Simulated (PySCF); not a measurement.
Field gradients from PBE0/pcSseg-1 densities (PySCF, non-relativistic) at GFN2-xTB geometries, isolated species, one conformer each; χzz is the principal value of largest magnitude, with Q(14N) = 0.02044 b, Q(17O) = −0.0256 b, Q(35Cl) = −0.0817 b. GFN2-xTB bond lengths can be off by several hundredths of an ångström, more for odd bonds, and the gradients follow them. With a basis this small, the couplings can be 20 % off.

These 14N couplings (χzz in MHz, η) are listed in rising order: (-6.115, 0.12); (-5.609, 0.39); (-5.158, 0.26); (-4.949, 0.37); (-4.599, 0.37); (-3.471, 0.76). Assign them to: the pyridine-type nitrogen of `[SiH3]CC[SiH2]c1ccccn1`; the secondary amine nitrogen of `CN[C@@H](C)[SiH2]C`; N7 (pyridine-type nitrogen) in `[Cl:1][c:2]1[cH:3][cH:4][n:5][cH:6][n:7]1`; the pyridine-type nitrogen of `Clc1nsc2ccccc12`; the silicon-bound nitrogen of `CCN[SiH2]CC`; the nitrile nitrogen of `N#C/C=C\[O-]`.

-6.115 MHz, η 0.12: the secondary amine nitrogen of `CN[C@@H](C)[SiH2]C`; -5.609 MHz, η 0.39: the pyridine-type nitrogen of `[SiH3]CC[SiH2]c1ccccn1`; -5.158 MHz, η 0.26: N7 (pyridine-type nitrogen) in `[Cl:1][c:2]1[cH:3][cH:4][n:5][cH:6][n:7]1`; -4.949 MHz, η 0.37: the silicon-bound nitrogen of `CCN[SiH2]CC`; -4.599 MHz, η 0.37: the pyridine-type nitrogen of `Clc1nsc2ccccc12`; -3.471 MHz, η 0.76: the nitrile nitrogen of `N#C/C=C\[O-]`.

These 17O couplings (χzz in MHz, η) are listed in rising order: (-10.87, 0.86); (9.443, 0.26); (11.71, 0.54); (12.19, 0.48). Assign them to: the enolate oxygen of `N#C/C=C\[O-]`; O1 (phenol-type oxygen) in `[OH:1][c:2]1[cH:3][cH:4][c:5]2[o:6][n:7][cH:8][c:9]2[cH:10]1`; the ketone oxygen of `CC1(C#N)C(=O)C=CC1=O`; the aldehyde oxygen of `C/C=C(C=O)/C(Cl)=C/F`.

-10.87 MHz, η 0.86: O1 (phenol-type oxygen) in `[OH:1][c:2]1[cH:3][cH:4][c:5]2[o:6][n:7][cH:8][c:9]2[cH:10]1`; 9.443 MHz, η 0.26: the enolate oxygen of `N#C/C=C\[O-]`; 11.71 MHz, η 0.54: the ketone oxygen of `CC1(C#N)C(=O)C=CC1=O`; 12.19 MHz, η 0.48: the aldehyde oxygen of `C/C=C(C=O)/C(Cl)=C/F`.

Question: Rank these 35Cl sites by the size of the quadrupole coupling, smallest first.
A. The chlorine bonded to C of `C=C/C(F)=C(/C)C(=O)Cl`
B. The aryl chlorine of `Clc1nsc2ccccc12`
C. The alkyl chlorine of `C=C[SiH2][C@](C)(Cl)C(F)(F)F`

Answer: A (63.10 MHz), B (75.00 MHz), C (78.20 MHz).

All sites together:

| nucleus | site | Vzz (au) | η | χzz (MHz) |
| --- | --- | --- | --- | --- |
| 14N | the pyridine-type nitrogen of [SiH3]CC[SiH2]c1ccccn1 | -1.168 | 0.39 | -5.609 |
| 14N | the secondary amine nitrogen of CN[C@@H](C)[SiH2]C | -1.273 | 0.12 | -6.115 |
| 14N | N7 (pyridine-type nitrogen) in [Cl:1][c:2]1[cH:3][cH:4][n:5][cH:6][n:7]1 | -1.074 | 0.26 | -5.158 |
| 14N | the pyridine-type nitrogen of Clc1nsc2ccccc12 | -0.958 | 0.37 | -4.599 |
| 14N | the silicon-bound nitrogen of CCN[SiH2]CC | -1.031 | 0.37 | -4.949 |
| 14N | the nitrile nitrogen of N#C/C=C\[O-] | -0.723 | 0.76 | -3.471 |
| 17O | the enolate oxygen of N#C/C=C\[O-] | -1.570 | 0.26 | 9.443 |
| 17O | O1 (phenol-type oxygen) in [OH:1][c:2]1[cH:3][cH:4][c:5]2[o:6][n:7][cH:8][c:9]2[cH:10]1 | 1.807 | 0.86 | -10.87 |
| 17O | the ketone oxygen of CC1(C#N)C(=O)C=CC1=O | -1.947 | 0.54 | 11.71 |
| 17O | the aldehyde oxygen of C/C=C(C=O)/C(Cl)=C/F | -2.027 | 0.48 | 12.19 |
| 35Cl | the aryl chlorine of Clc1nsc2ccccc12 | 3.907 | 0.11 | -75.00 |
| 35Cl | the alkyl chlorine of C=C[SiH2][C@](C)(Cl)C(F)(F)F | 4.074 | 0.04 | -78.20 |
| 35Cl | the chlorine bonded to C of C=C/C(F)=C(/C)C(=O)Cl | 3.287 | 0.32 | -63.10 |

Cost: 11 timed runs behind this (PBE0/pcSseg-1 NMR shielding; inputs of 7 to 23 atoms) needed 5.6 to 84 s of wall time each (median 37 s), on one thread of various AMD EPYC, Arm Neoverse and Intel Xeon processors (where recorded). Some hosts were shared with other jobs, which can slow a run.
